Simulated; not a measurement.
A set of 12 reactions (hydrogenolysis), with CCSD(T)/CBS values in kJ/mol:

| reaction | ΔE |
| --- | --- |
| `CB([SiH3])BCl` + H₂ → `CB[SiH3]` + `BCl` | -18.7 |
| `[F][Al]([F])[Br]` + H₂ → `[F][AlH][Br]` + H–F | 153.0 |
| `C[O][GeH]([F])[SeH]` + H₂ → `C[O][GeH2][SeH]` + H–F | 47.0 |
| `N#C[Si](F)(F)C#N` + H₂ → `N#C[SiH](F)F` + `C#N` | -1.9 |
| `[OH][Al]([F])[CH2]CF` + H₂ → `C[CH2][Al]([OH])[F]` + H–F | -93.3 |
| `FC[SiH](F)CCl` + H₂ → `C[SiH](F)CCl` + H–F | -146.1 |
| `CO[SiH](N)O[SiH3]` + H₂ → `CO[SiH2]N` + `O[SiH3]` | 119.4 |
| `FC[SiH](F)S` + H₂ → `FC[SiH2]F` + H₂S | 50.9 |
| `N[SiH](Cl)O[SiH3]` + H₂ → `N[SiH2]O[SiH3]` + HCl | 95.9 |
| `O[SiH](F)[SiH2]Cl` + H₂ → `O[SiH](F)[SiH3]` + HCl | 71.6 |
| `[NH2][InH][Cl]` + H₂ → `[NH2][InH2]` + HCl | 109.6 |
| `[CH3][Ge]([NH2])([OH])[Cl]` + H₂ → `[CH3][GeH]([NH2])[Cl]` + H₂O | 24.7 |

Isolated molecules relaxed with PBE0-D4/def2-TZVP; ΔE leaves out vibrations. CCSD(T)/CBS is the MP2 limit (def2-TZVPP, def2-QZVPP) plus CCSD(T) − MP2 in def2-TZVPP, frozen cores. This one scheme is used for every species. Functionals use def2-TZVPP. B3LYP here is the variant with VWN-RPA as its local correlation; programs differ in this. def2 core potentials past Kr. For Br, Ge, In, Se outer-core shells are correlated without core-valence functions, which leaves a few kJ/mol of doubt a bond. Scalar relativity is left out up to krypton. One conformer a species, not always the lowest.

(1) Give the mean, mean absolute and largest difference (level minus CCSD(T)/CBS, kJ/mol) for: r2SCAN-D4, B3LYP-D4, B2PLYP, PBE, PBE0, B3LYP, SCS-MP2/def2-TZVPP, CCSD/def2-TZVPP, CCSD(T)/def2-TZVPP, HF/def2-QZVPP, SCS-MP2/def2-QZVPP, HF/CBS(def2), MP2/CBS(def2), CCSD/CBS(def2). (An estimate is asked.)

The largest T1 diagnostic in the set is 0.016, for `[NH2][InH2]` (customary mark 0.02).

CCSD(T)/CBS is a level of theory with its own doubt, and the functionals carry their triple-zeta basis error, so these figures describe this set and don't rank the functionals.

Results:

(1) Computed: 
```csv
level,mean,mean absolute,largest
r2SCAN-D4,7.5,7.5,14.3
B3LYP-D4,3.2,4.2,15.6
B2PLYP,-0.9,5.1,7.8
PBE,-1.6,7.6,-21.2
PBE0,-4.8,6.4,-16.8
B3LYP,-4.1,8.9,-14.0
SCS-MP2/def2-TZVPP,-0.2,3.7,-8.6
CCSD/def2-TZVPP,-5.3,5.5,-10.9
CCSD(T)/def2-TZVPP,-1.8,3.5,-8.0
HF/def2-QZVPP,-10.3,12.4,-34.7
SCS-MP2/def2-QZVPP,0.9,2.6,-7.0
HF/CBS(def2),-10.2,12.4,-34.7
MP2/CBS(def2),4.4,6.6,10.5
CCSD/CBS(def2),-3.4,3.4,-5.9
```

Wall times of runs on species here (2 to 15 atoms): PBE0-D4/def2-TZVPP single point (32 runs), 0.05 to 16 s each on 2 to 4 threads, plus one NVIDIA H100 GPU for 2 of the runs; r2SCAN-D4/def2-TZVPP single point (32 runs), 0.2 to 18 s each on 2 to 4 threads, plus one NVIDIA H100 GPU for 2 of the runs; MP2/def2-QZVPP single point (23 runs), 2.8 to 52 s each on 2 to 4 threads, plus one NVIDIA H100 GPU for 5 of the runs; PBE0-D4/def2-TZVP vibrational analysis (25 runs), 0.15 s to 6.2 min each on 2 to 4 threads, plus one NVIDIA H100 GPU for one of the runs. They ran on various AMD EPYC, Arm Neoverse and Intel Xeon processors (where recorded). Some hosts and some GPUs were shared, so the times are rough. The program was a development build.
